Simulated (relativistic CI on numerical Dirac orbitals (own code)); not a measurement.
# Hyperfine structure of Th LXII, mass number 229

Calculated at this level of theory: Dirac-Coulomb-Breit CI, KLI orbitals optimised for each configuration, QED by a radiative potential, unscaled Slater integrals (own radial code, finite nucleus).

Configuration list (outside the closed core [Ar]): 3d10.4s, 3d10.4p, 3d10.4d, 3d10.4f, 3d10.5s, 3d10.5p, 3d10.5d, 3d10.5f, 3d10.5g, 3d9.4p2, 3d10.6s, 3d9.4s2, 3d8.4s.4p2, 3d10.6p, 3d9.4p.4d, 3d10.6d. Levels of other configurations are missing.

Nuclear spin I = 5/2, μ = 0.46 μN, Q = 3.11 b (tables of Stone and Pyykkö). The electronic factors are computed for point nuclear moments, without core polarisation or the Bohr-Weisskopf and QED corrections.

| Level | E (10³ cm⁻¹) | A (GHz) | B (GHz) |
| --- | --- | --- | --- |
| 3d10.4s 2S_1/2 | 0.0 | 952.5 |  |
| 3d10.4p 2P°_1/2 | 1133.0 | 325.1 |  |
| 3d10.4p 2P°_3/2 | 3447.0 | 24.99 | 906 |
| 3d10.4d 2D_3/2 | 5100.5 | 13.05 | 163 |
| 3d10.4d 2D_5/2 | 5578.7 | 4.99 | 180 |
| 3d10.4f 2F°_5/2 | 7315.5 | 2.845 | 51 |
| 3d10.4f 2F°_7/2 | 7456.1 | 1.531 | 56.4 |
| 3d10.5s 2S_1/2 | 13818.2 | 451.9 |  |

Levels with J = 0, under 50 % of one LS term, or S terms without an open s electron are left out. Small factors come from cancelling terms and can be off by tens of per cent or more.

At this charge energies of transitions that change n are usually good to better than 1 %, and those within a shell (Δn = 0) to a few per cent.

Task: Give the hyperfine levels of 3d10.4s 2S_1/2 relative to its centre of gravity.

Result: With K = F(F + 1) − I(I + 1) − J(J + 1), E = AK/2: F = 2: -1667, F = 3: 1191 GHz.

LS names give the leading component of a level, which can be under half, so a name can repeat, a term be missing and a line seem to break the LS rules.

The run behind this took 0.59 s of wall time on one thread (processor not recorded).
